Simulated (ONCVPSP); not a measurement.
# Building the ONCV potential for Fr (PBEsol, non-relativistic).

ONCVPSP 4.0.1 was run on this input:

```
# ATOM AND REFERENCE CONFIGURATION
# atsym  z   nc   nv     iexc    psfile
  Fr 87.00   13    3  -116133      upf
#
#   n    l    f
    1    0    2.00
    2    0    2.00
    2    1    6.00
    3    0    2.00
    3    1    6.00
    3    2   10.00
    4    0    2.00
    4    1    6.00
    4    2   10.00
    4    3   14.00
    5    0    2.00
    5    1    6.00
    5    2   10.00
    6    0    2.00
    6    1    6.00
    7    0    1.00
#
# PSEUDOPOTENTIAL AND OPTIMIZATION
# lmax
    2
#
#   l,   rc,      ep,       ncon, nbas, qcut
    0    3.50    0.00    4    8    3.30
    1    3.80    0.00    4    8    3.60
    2    3.35    0.09    4    8    2.70
#
# LOCAL POTENTIAL
# lloc, lpopt,  rc(5),   dvloc0
    4    5    3.30    0.00
#
# VANDERBILT-KLEINMAN-BYLANDER PROJECTORs
# l, nproj, debl
    0    2    0.40
    1    3    0.80
    2    2    0.80
#
# MODEL CORE CHARGE
# icmod, fcfact, rcfact
    4    0.55    0.00
#
# LOG DERIVATIVE ANALYSIS
# epsh1, epsh2, depsh
   -2.00    5.00    0.02
#
# OUTPUT GRID
# rlmax, drl
    6.00    0.01
#
# TEST CONFIGURATIONS
# ncnf
    4
# nvcnf
#   n    l    f
    3
    6    0    2.00
    6    1    6.00
    7    0    0.00
#
    3
    6    0    2.00
    6    1    6.00
    7    0    0.50
#
    4
    6    0    2.00
    6    1    6.00
    7    0    0.00
    7    1    1.00
#
    3
    6    0    2.00
    6    1    5.00
    7    0    1.00
#
```

Command:

```bash
oncvpspnr.x < Fr.dat > Fr.out
```

The program printed (shortened: citation, most of the input echo, consistency checks and plot data are left out):

```
ONCVPSP  (Optimized Norm-Conservinng Vanderbilt PSeudopotential)
scalar-relativistic version 4.0.1

#   n    l    f        energy (Ha)
    1    0    2.00    -3.2844270E+03
    2    0    2.00    -5.6187558E+02
    2    1    6.00    -5.4245612E+02
    3    0    2.00    -1.3799056E+02
    3    1    6.00    -1.2861022E+02
    3    2   10.00    -1.1107728E+02
    4    0    2.00    -3.2887269E+01
    4    1    6.00    -2.8661617E+01
    4    2   10.00    -2.0813736E+01
    4    3   14.00    -1.0041721E+01
    5    0    2.00    -6.5120306E+00
    5    1    6.00    -4.9736053E+00
    5    2   10.00    -2.3589113E+00
    6    0    2.00    -8.3826235E-01
    6    1    6.00    -4.6403961E-01
    7    0    1.00    -7.1523142E-02

Reference configufation results
  iterations    31
  all-electron total energy (Ha)   -2.24747838D+04

Begin loop to  construct optimized pseudo wave functions
and semi-local pseudopoentials for all angular momenta

Calculating optimized projector #   1

 for l=   0

    Fraction of norm inside rc  0.976325
    Optimizing pswf for qcut=   3.29 a_B^-1,  ecut=   5.43 Ha
    Residual kinetic energy error=  3.23D-06 Ha

    Energy error per electron        Cutoff
         Ha          eV             Ha
         0.01000     0.27211        1.14
         0.00100     0.02721        3.15
         0.00010     0.00272        4.18
         0.00001     0.00027        5.35

Calculating optimized projector #   2

 for l=   0

    Fraction of norm inside rc  0.076371
    Optimizing pswf for qcut=   3.29 a_B^-1,  ecut=   5.43 Ha
    Residual kinetic energy error=  5.68D-06 Ha

    Energy error per electron        Cutoff
         Ha          eV             Ha
         0.01000     0.27211        0.83
         0.00100     0.02721        2.49
         0.00010     0.00272        4.12
         0.00001     0.00027        5.47

   Wellstate for l =  1  n =  8
     eigenvalue =   0.3360
     asymptotic potential =   0.8360
     half-point radius =  9.4908

   Wellstate for l =  1  n =  9
     eigenvalue =   1.1360
     asymptotic potential =   1.6360
     half-point radius =  7.3468

Calculating optimized projector #   1

 for l=   1

    Fraction of norm inside rc  0.951989
    Optimizing pswf for qcut=   3.60 a_B^-1,  ecut=   6.48 Ha
    Residual kinetic energy error=  1.67D-08 Ha

    Energy error per electron        Cutoff
         Ha          eV             Ha
         0.01000     0.27211        2.25
         0.00100     0.02721        3.13
         0.00010     0.00272        3.81
         0.00001     0.00027        4.56

Calculating optimized projector #   2

 for l=   1

    Fraction of norm inside rc  0.180095
    Optimizing pswf for qcut=   3.60 a_B^-1,  ecut=   6.48 Ha
    Residual kinetic energy error=  1.12D-06 Ha

    Energy error per electron        Cutoff
         Ha          eV             Ha
         0.01000     0.27211        2.05
         0.00100     0.02721        2.76
         0.00010     0.00272        3.63
         0.00001     0.00027        4.86

Calculating optimized projector #   3

 for l=   1

    Fraction of norm inside rc  0.217028
    Optimizing pswf for qcut=   3.60 a_B^-1,  ecut=   6.48 Ha
    Residual kinetic energy error=  3.95D-05 Ha

    Energy error per electron        Cutoff
         Ha          eV             Ha
         0.01000     0.27211        2.51
         0.00100     0.02721        3.07
         0.00010     0.00272        5.70
         0.00001     0.00027        8.93

WARNING wellstate: moderately localized bound state found for n= 6 l=  2
WARNING scattering state with energy  0.05000000
WARNING will be used for the first projector

   Wellstate for l =  2  n =  7
     eigenvalue =   0.0500
     asymptotic potential =   0.5500
     half-point radius = 25.0294

   Wellstate for l =  2  n =  8
     eigenvalue =   0.8500
     asymptotic potential =   1.3500
     half-point radius =  7.2639

Calculating optimized projector #   1

 for l=   2

    Fraction of norm inside rc  0.128362
    Optimizing pswf for qcut=   2.70 a_B^-1,  ecut=   3.65 Ha
    Residual kinetic energy error=  4.16D-05 Ha

    Energy error per electron        Cutoff
         Ha          eV             Ha
         0.01000     0.27211        1.54
         0.00100     0.02721        2.49
         0.00010     0.00272        3.44
         0.00001     0.00027        4.89

Calculating optimized projector #   2

 for l=   2

    Fraction of norm inside rc  0.162770
    Optimizing pswf for qcut=   2.70 a_B^-1,  ecut=   3.65 Ha
    Residual kinetic energy error=  9.98D-04 Ha

    Energy error per electron        Cutoff
         Ha          eV             Ha
         0.01000     0.27211        2.70
         0.00100     0.02721        3.63
         0.00010     0.00272        5.22
         0.00001     0.00027       10.81

Construct Vanderbilt / Kleinmman-Bylander projectors

B matrix Hermiticity error, ll=   0
   1   2    2.6207E-09

  Orthonormal projector coefficients  1.0104E+00 -7.8126E-02

B matrix Hermiticity error, ll=   1
   1   2   -3.6834E-09
   1   3    1.1528E-08
   2   3    9.1214E-09

  Orthonormal projector coefficients  1.0774E+00  1.5860E-01 -3.3724E-02

B matrix Hermiticity error, ll=   2
   1   2    3.2346E-09

  Orthonormal projector coefficients  5.6114E-01  6.8511E-02

Model core correction analysis
  based on d2Exc/dn_idn_j

d2excae - all-electron derivatives

   -2.076077D-02   -1.834952D-02   -1.197885D-03
   -1.834952D-02   -1.861393D-02   -2.336729D-03
   -1.196553D-03   -2.334019D-03   -3.205004D-02

d2excps - pseudofunction derivatives with no core correction

   -2.967430D-02   -2.217957D-02   -1.878028D-03
   -2.218013D-02   -2.117073D-02   -2.618730D-03
   -1.877040D-03   -2.616036D-03   -3.210715D-02

rms 2nd derivative error    3.596587E-03

rmatch, rhocmatch    1.5647    1.5185

Coarse scan for minimum error
  matrix elements: rms 2nd-derivative errors (mHa)
  column index : amplitude prefactor to rhocmatch
  row index : scale prefactor to rmatch

         1.500  2.000  2.500  3.000  3.500  4.000  4.500  5.000  5.500  6.000

  1.0    2.329  2.065  1.844  1.654  1.487  1.340  1.209  1.091  0.983  0.885
  1.1    2.033  1.707  1.432  1.194  0.987  0.803  0.640  0.494  0.366  0.261
  1.2    1.713  1.322  0.991  0.708  0.464  0.262  0.159  0.241  0.386  0.534
  1.3    1.376  0.922  0.549  0.276  0.263  0.463  0.684  0.894  1.089  1.272
  1.4    1.034  0.549  0.315  0.506  0.805  1.095  1.363  1.609  1.836  2.046
  1.5    0.721  0.411  0.670  1.057  1.425  1.760  2.065  2.343  2.598  2.833
  1.6    0.538  0.706  1.181  1.642  2.057  2.430  2.767  3.072  3.351  3.607
  1.7    0.636  1.144  1.714  2.226  2.681  3.085  3.447  3.774  4.071  4.342
  1.8    0.936  1.608  2.240  2.794  3.278  3.706  4.087  4.428  4.736  5.016
  1.9    1.301  2.069  2.748  3.334  3.841  4.285  4.677  5.027  5.341  5.625

Nelder-Mead iteration
 converged in  13 steps
amplitude prefactor, scale prefactor
    5.1300    1.1661

Optimized Teter model core charge

d2excps - pseudofunction derivatives with core correction

   -2.085012D-02   -1.815007D-02   -1.283307D-03
   -1.814991D-02   -1.894200D-02   -2.357764D-03
   -1.281961D-03   -2.355046D-03   -3.206599D-02

rms 2nd derivative error    1.531050E-04

Pseudoatom total energy  -18.724740

Diagnostic tests using Vanderbilt-Kleinman-Bylander pseudopotentials
  1 or more projectors used as specified by nproj input data

   l    rcore       rmatch      e in        delta e   norm test  slope test

   0   3.5087612   3.6152948  -0.8382624   0.0000000   1.0000004   1.0000004
   0   3.5087612   3.6152948  -0.0715231   0.0000000   1.0000000   1.0000000

   1   3.8152723   3.9311123  -0.4640396   0.0000000   1.0000001   1.0000002
   1   3.8152723   3.9311123   0.3359604   0.0000000   1.0000000   1.0000000
   1   3.8152723   3.9311123   1.1359604   0.0000000   1.0000000   1.0000000

   2   3.3648674   3.4670320   0.0500000   0.0000000   1.0000000   1.0000000
   2   3.3648674   3.4670320   0.8500000   0.0000000   1.0000000   1.0000000

 Testing for bound ghosts
   n   l    E NL Schr. Eq   E Basis Diag.   E Cutoff

   1   0       -0.838262       -0.838262     21.55
   2   0       -0.071523       -0.062453     21.55

   2   1       -0.464040       -0.464040     27.29

   3   2       -0.029081       -0.021956     30.42

 Testing for highly-localized positive-energy ghosts
       l    <radius>/rc     E Basis Diag.   E Cutoff

Test configuration 0

   n   l     f        eae           eps        diff
   1   0  2.0000-3284.42701668
   2   0  2.0000 -561.87557784
   2   1  6.0000 -542.45611560
   3   0  2.0000 -137.99056001
   3   1  6.0000 -128.61022060
   3   2 10.0000 -111.07727759
   4   0  2.0000  -32.88726942
   4   1  6.0000  -28.66161748
   4   2 10.0000  -20.81373554
   4   3 14.0000  -10.04172138
   5   0  2.0000   -6.51203059
   5   1  6.0000   -4.97360531
   5   2 10.0000   -2.35891129
   6   0  2.0000   -0.83826235   -0.83826231    4.07D-08
   6   1  6.0000   -0.46403961   -0.46403960    1.70D-08
   7   0  1.0000   -0.07152314   -0.07152314    0.00D+00

    Total energies and differences
      AE_ref= -2.24747838D+04  AE_tst= -2.24747838D+04  dif=  0.00D+00
      PS_ref= -1.87247400D+01  PS_tst= -1.87247400D+01  dif=  3.20D-14
      PSP excitation error= -3.20D-14

Test configuration 1

   n   l     f        eae           eps        diff
   1   0  2.0000-3284.60392661
   2   0  2.0000 -562.05245892
   2   1  6.0000 -542.63298714
   3   0  2.0000 -138.16744683
   3   1  6.0000 -128.78710711
   3   2 10.0000 -111.25416639
   4   0  2.0000  -33.06411285
   4   1  6.0000  -28.83845947
   4   2 10.0000  -20.99057598
   4   3 14.0000  -10.21856191
   5   0  2.0000   -6.68864977
   5   1  6.0000   -5.15018477
   5   2 10.0000   -2.53536385
   6   0  2.0000   -1.01367513   -1.01392923   -2.54D-04
   6   1  6.0000   -0.63780181   -0.63778554    1.63D-05

    Total energies and differences
      AE_ref= -2.24747838D+04  AE_tst= -2.24746548D+04  dif=  1.29D-01
      PS_ref= -1.87247400D+01  PS_tst= -1.85957816D+01  dif=  1.29D-01
      PSP excitation error= -3.73D-06

Test configuration 2

   n   l     f        eae           eps        diff
   1   0  2.0000-3284.50956570
   2   0  2.0000 -561.95811259
   2   1  6.0000 -542.53864760
   3   0  2.0000 -138.07309501
   3   1  6.0000 -128.69275563
   3   2 10.0000 -111.15981357
   4   0  2.0000  -32.96978723
   4   1  6.0000  -28.74413477
   4   2 10.0000  -20.89625222
   4   3 14.0000  -10.12423800
   5   0  2.0000   -6.59446236
   5   1  6.0000   -5.05602204
   5   2 10.0000   -2.44127869
   6   0  2.0000   -0.92025972   -0.92034723   -8.75D-05
   6   1  6.0000   -0.54550185   -0.54549068    1.12D-05
   7   0  0.5000   -0.12808941   -0.12809052   -1.11D-06

    Total energies and differences
      AE_ref= -2.24747838D+04  AE_tst= -2.24747340D+04  dif=  4.98D-02
      PS_ref= -1.87247400D+01  PS_tst= -1.86749670D+01  dif=  4.98D-02
      PSP excitation error= -2.71D-07

Test configuration 3

   n   l     f        eae           eps        diff
   1   0  2.0000-3284.46601692
   2   0  2.0000 -561.91461833
   2   1  6.0000 -542.49513650
   3   0  2.0000 -138.02964466
   3   1  6.0000 -128.64930197
   3   2 10.0000 -111.11635770
   4   0  2.0000  -32.92635299
   4   1  6.0000  -28.70069989
   4   2 10.0000  -20.85281744
   4   3 14.0000  -10.08080483
   5   0  2.0000   -6.55102850
   5   1  6.0000   -5.01258218
   5   2 10.0000   -2.39782883
   6   0  2.0000   -0.87692950   -0.87709799   -1.68D-04
   6   1  6.0000   -0.50172308   -0.50168764    3.54D-05
   7   1  1.0000   -0.04598472   -0.04598470    2.73D-08

    Total energies and differences
      AE_ref= -2.24747838D+04  AE_tst= -2.24747417D+04  dif=  4.21D-02
      PS_ref= -1.87247400D+01  PS_tst= -1.86826822D+01  dif=  4.21D-02
      PSP excitation error= -4.35D-06

Test configuration 4

   n   l     f        eae           eps        diff
   1   0  2.0000-3284.77943877
   2   0  2.0000 -562.22635671
   2   1  6.0000 -542.80714357
   3   0  2.0000 -138.34049731
   3   1  6.0000 -128.96022432
   3   2 10.0000 -111.42734324
   4   0  2.0000  -33.23635060
   4   1  6.0000  -29.01069419
   4   2 10.0000  -21.16278708
   4   3 14.0000  -10.39073551
   5   0  2.0000   -6.85817497
   5   1  6.0000   -5.31936555
   5   2 10.0000   -2.70300819
   6   0  2.0000   -1.15208158   -1.15595578   -3.87D-03
   6   1  5.0000   -0.76263672   -0.76475907   -2.12D-03
   7   0  1.0000   -0.24973296   -0.24979599   -6.30D-05

    Total energies and differences
      AE_ref= -2.24747838D+04  AE_tst= -2.24741741D+04  dif=  6.10D-01
      PS_ref= -1.87247400D+01  PS_tst= -1.81141092D+01  dif=  6.11D-01
      PSP excitation error= -9.61D-04
```

oncvpspnr.x prints “scalar-relativistic version” in its banner although the run is non-relativistic.

The run took about 11 s on one core of a shared server CPU.
